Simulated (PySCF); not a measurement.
C2H2O4, charge -1, doublet, geometry from GFN2-xTB (a state made from the parent by changing its charge; the spin is typed, not shown lowest) (in this run its highest filled SCF level lies above zero, so its values depend strongly on the basis, on diffuse functions most of all), atoms displaced at random by about 0.03 Å a coordinate; B3LYP/6-31G, gradient (PySCF).

Here is a job for PySCF.
```python
from pyscf import gto, scf, dft

mol = gto.Mole()
mol.atom = '''
    O    -1.01963802    0.91774679   -1.16227720
    C    -0.65059010    0.20019531   -0.01536036
    O    -1.55601624    0.18633684    0.88178880
    C     0.65897749   -0.25114715   -0.01373730
    O     1.04177838   -0.87499320    1.19811913
    O     1.55598489   -0.14186510   -0.91932444
    H    -1.90665123    1.16586413   -1.10425458
    H     1.93506228   -1.10465888    1.06735513
'''
mol.basis = '6-31g'
mol.charge = -1
mol.spin = 1
mol.verbose = 4
mol.build()

mf = dft.UKS(mol)
mf.xc = 'b3lyp'
mf.kernel()
g = mf.nuc_grad_method()
grad = g.kernel()
```

Task: What does PySCF print? Leave out banner, timings and long lists.

Result: 
```
PySCF version 2.14.0

[INPUT] verbose = 4
[INPUT] num. atoms = 8
[INPUT] num. electrons = 47
[INPUT] charge = -1
[INPUT] spin (= nelec alpha-beta = 2S) = 1
[INPUT] symmetry False subgroup None
[INPUT] Mole.unit = angstrom
[INPUT] Symbol           X                Y                Z      unit          X                Y                Z       unit  Magmom
[INPUT]  1 O     -1.019638020000   0.917746790000  -1.162277200000 AA   -1.926836603994   1.734290084799  -2.196385588826 Bohr   0.0
[INPUT]  2 C     -0.650590100000   0.200195310000  -0.015360360000 AA   -1.229437108353   0.378314307322  -0.029026873575 Bohr   0.0
[INPUT]  3 O     -1.556016240000   0.186336840000   0.881788800000 AA   -2.940444538975   0.352125594517   1.666339331709 Bohr   0.0
[INPUT]  4 C      0.658977490000  -0.251147150000  -0.013737300000 AA    1.245286978353  -0.474599330465  -0.025959734691 Bohr   0.0
[INPUT]  5 O      1.041778380000  -0.874993200000   1.198119130000 AA    1.968675820693  -1.653497508857   2.264117020302 Bohr   0.0
[INPUT]  6 O      1.555984890000  -0.141865100000  -0.919324440000 AA    2.940385296061  -0.268086185634  -1.737271411219 Bohr   0.0
[INPUT]  7 H     -1.906651230000   1.165864130000  -1.104254580000 AA   -3.603048639765   2.203163904154  -2.086738727997 Bohr   0.0
[INPUT]  8 H      1.935062280000  -1.104658880000   1.067355130000 AA    3.656737743176  -2.087502744269   2.017008873350 Bohr   0.0

nuclear repulsion = 227.676520993527
number of shells = 34
number of NR pGTOs = 140
number of NR cGTOs = 58
basis = 6-31g
ecp = {}

******** <class 'pyscf.dft.uks.UKS'> ********
method = UKS
initial guess = minao
damping factor = 0
level_shift factor = 0
DIIS = <class 'pyscf.scf.diis.CDIIS'>
diis_start_cycle = 1
diis_space = 8
diis_damp = 0
SCF conv_tol = 1e-09
SCF conv_tol_grad = None
SCF max_cycles = 50
direct_scf = True
direct_scf_tol = 1e-13
number electrons alpha = 24  beta = 23
XC library pyscf.dft.libxc version 7.1.2
    S. Lehtola, C. Steigemann, M. J. T. Oliveira, and M. A. L. Marques,  SoftwareX 7, 1–5 (2018)
XC functionals = b3lyp
    P. J. Stephens, F. J. Devlin, C. F. Chabalowski, and M. J. Frisch,  J. Phys. Chem. 98, 11623 (1994)
radial grids:
    Treutler-Ahlrichs [JCP 102, 346 (1995); DOI:10.1063/1.469408] (M4) radial grids

becke partition: Becke, JCP 88, 2547 (1988); DOI:10.1063/1.454033
pruning grids: <function nwchem_prune>
grids dens level: 3
symmetrized grids: False
atomic radii adjust function: <function treutler_atomic_radii_adjust>
small_rho_cutoff = 0
Set gradient conv threshold to 3.16228e-05
tot grids = 104184
init E= -379.090379059599

cycle= 1 E= -377.785725389687  delta_E=  1.3  |g|=    1  |ddm|= 2.34
cycle= 2 E= -376.763792989145  delta_E= 1.02  |g|= 1.88  |ddm|= 3.16
cycle= 3 E= -378.145049208032  delta_E= -1.38  |g|= 0.308  |ddm|= 2.31
cycle= 4 E= -378.180726294241  delta_E= -0.0357  |g|=  0.1  |ddm|= 0.348
cycle= 5 E= -378.184142709768  delta_E= -0.00342  |g|= 0.027  |ddm|= 0.0906
cycle= 6 E= -378.184550636625  delta_E= -0.000408  |g|= 0.00683  |ddm|= 0.0374
cycle= 7 E= -378.184588273875  delta_E= -3.76e-05  |g|= 0.00175  |ddm|= 0.0151
cycle= 8 E= -378.184590364608  delta_E= -2.09e-06  |g|= 0.00125  |ddm|= 0.00362
cycle= 9 E= -378.184591026238  delta_E= -6.62e-07  |g|= 0.000536  |ddm|= 0.00171
cycle= 10 E= -378.184591138814  delta_E= -1.13e-07  |g|= 9.67e-05  |ddm|= 0.000557
cycle= 11 E= -378.184591142204  delta_E= -3.39e-09  |g|= 6.12e-05  |ddm|= 0.000174
cycle= 12 E= -378.184591143949  delta_E= -1.74e-09  |g|= 1.91e-05  |ddm|= 8.67e-05
cycle= 13 E= -378.184591144166  delta_E= -2.18e-10  |g|= 4.04e-06  |ddm|= 3.26e-05
Extra cycle  E= -378.18459114416  delta_E= 6.59e-12  |g|= 6.29e-06  |ddm|= 9.56e-06
converged SCF energy = -378.18459114416  <S^2> = 0.7537471  2S+1 = 2.0037436

******** <class 'pyscf.grad.uks.Gradients'> for <class 'pyscf.dft.uks.UKS'> ********
unit = Eh/Bohr
grid_response = False
--------------- UKS gradients ---------------
         x                y                z
0 O    -0.0654665907     0.0066131330     0.0400184633
1 C     0.0309642391    -0.0182773652    -0.0049772581
2 O     0.0040930431     0.0126924195    -0.0206502216
3 C    -0.0176590276     0.0018522015     0.0041974525
4 O     0.0452878181    -0.0043809421    -0.0193676098
5 O    -0.0038231211     0.0005596825     0.0064353259
6 H     0.0555754142    -0.0120506104    -0.0123994025
7 H    -0.0489174460     0.0129859524     0.0066311133
----------------------------------------------
```
